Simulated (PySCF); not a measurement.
C4H9 (SMILES C[C](C)C), doublet, geometry from GFN2-xTB.

PySCF was given this input:
```python
from pyscf import gto, scf, dft

mol = gto.M(
    atom='''
C     0.000233   -0.000387    0.115316
C    -0.001963    1.478902   -0.016333
C     1.282761   -0.737245   -0.017130
C    -1.281036   -0.741762   -0.001923
H     0.005337    1.792035   -1.069507
H    -0.892102    1.910426    0.440060
H     0.880403    1.913912    0.452315
H     1.561752   -0.879420   -1.070313
H     2.097549   -0.191163    0.457676
H     1.213157   -1.727075    0.432463
H    -1.567902   -0.892161   -1.051871
H    -1.204589   -1.728453    0.453674
H    -2.093569   -0.195149    0.475924
''',
    basis='6-31g*',
    charge=0,
    spin=1,
    verbose=4,
)

mf = dft.UKS(mol)
mf.xc = 'pbe'
mf.kernel()
```

Estimate the nuclear repulsion energy that PBE/6-31G* run with PySCF returns for this input.

125.9800 Eh

What total energy does PBE/6-31G* give?

-157.5523 Eh

What Mulliken (on the basis functions themselves) charges in atom order does PBE/6-31G* give?

C1 0.14, C2 -0.53, C3 -0.53, C4 -0.53, H5 0.16, H6 0.16, H7 0.16, H8 0.16, H9 0.16, H10 0.16, H11 0.16, H12 0.16, H13 0.16

What is the computed dipole moment (PBE/6-31G*)?

0.18 D

What <S^2> does PBE/6-31G* give?

0.753

These values belong to the state on which the SCF converged, which isn't shown to be the lowest.
